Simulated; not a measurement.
Values are calculated unless marked as measured or tabulated.
Rn80+, configuration [He] 2s2 2p2 (the NIST ground configuration).

Level of theory: Dirac Kohn-Sham, PBE, spin-unpolarised, spherical densities, finite nucleus; open shells fill j = l - 1/2 first; Fermi nuclear charge, rms radius 5.6915 fm (a radial shooting solver on a logarithmic mesh with Libxc functionals).

Energy parts (hartree):
part                       energy
total                 -12246.2523
kinetic                15896.4702
electron-nucleus      -28479.5255
Hartree                  451.1452
exchange-correlation    -114.3423

Orbitals (lengths in bohr, moments of r in powers of bohr; r(max) is where P^2 peaks):
| orbital | occ. | eigenvalue (hartree) | r(max) | <r^2> | <1/r> |
|---|---|---|---|---|---|
| 1s1/2 | 2 | -3974.707 | 0.009117 | 0.0003138 | 109.4 |
| 2s1/2 | 2 | -976.3344 | 0.05269 | 0.004413 | 28.19 |
| 2p1/2 | 2 | -962.4369 | 0.03796 | 0.003036 | 28.07 |
| 2p3/2 | 0 | -853.1825 | 0.04577 | 0.004074 | 21.82 |
| 3s1/2 | 0 | -412.4889 | 0.1390 | 0.02395 | 11.58 |
| 3p1/2 | 0 | -408.0296 | 0.1273 | 0.02086 | 11.52 |
| 3p3/2 | 0 | -376.3483 | 0.1405 | 0.02482 | 9.713 |

The highest occupied level is 2p1/2 at -26189 eV. The electron density at the nucleus is 3.636e+06 e/bohr^3. The density falls to 0.001 e/bohr^3 at r = 0.25 bohr.

Run time: the run behind this took 0.03 s on one thread (processor not recorded).
